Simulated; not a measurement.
One change: `C[O][SnH]([Cl])[S]C` becomes `C[O][SnH2][S]C`.

PBE0-D4/def2-TZVP geometries, multiplicity 1. Each molecule was computed in one conformer, which needn't be the lowest.

Elements past krypton have def2 core potentials.

```tsv
property	`C[O][SnH]([Cl])[S]C`
HOMO energy (B3LYP/def2-TZVPP) / eV	-7.05
HOMO–LUMO gap (B3LYP/def2-TZVPP) / eV	5.42
size of the dipole moment (ωB97M-V/def2-TZVPP) / D	1.66
HOMO energy (ωB97M-V/def2-TZVPP) / eV	-9.50
HOMO–LUMO gap (ωB97M-V/def2-TZVPP) / eV	10.09
HOMO energy (PBE/def2-TZVPP) / eV	-6.05
```

Task: Give the same properties after the change, and the shifts. (Best estimate.)

Result: Computed: 
| property | `C[O][SnH2][S]C` | shift |
| --- | --- | --- |
| HOMO energy (B3LYP/def2-TZVPP) / eV | -6.68 | 0.37 |
| HOMO–LUMO gap (B3LYP/def2-TZVPP) / eV | 5.94 | 0.52 |
| size of the dipole moment (ωB97M-V/def2-TZVPP) / D | 1.80 | 0.14 |
| HOMO energy (ωB97M-V/def2-TZVPP) / eV | -9.12 | 0.38 |
| HOMO–LUMO gap (ωB97M-V/def2-TZVPP) / eV | 10.36 | 0.27 |
| HOMO energy (PBE/def2-TZVPP) / eV | -5.71 | 0.34 |

With PBE0 the HOMO rises by 0.37 eV and the LUMO rises by 0.89 eV, so the gap widens by about 0.52 eV. PBE moves the HOMO by 0.34 eV and ωB97M-V by 0.38 eV. Dipoles are sizes alone; their direction can turn.

B3LYP here is the variant with VWN-RPA as its local correlation; programs differ in this.

Positive LUMOs are unbound, so they and the gaps depend on the basis.

Wall-clock times of runs on species here (13 atoms): PBE0-D4/def2-TZVPP single point (2 runs), 3 to 5.5 s each; wB97M-V/def2-TZVPP single point (2 runs), 6 to 8 s each; PBE0-D4/def2-TZVP relaxation (2 runs), 40 to 43 s each. They ran on one NVIDIA H100 GPU, with 2 threads of AMD EPYC 7R13. The hosts and some GPUs were shared, so the times are rough. The program was a development build.
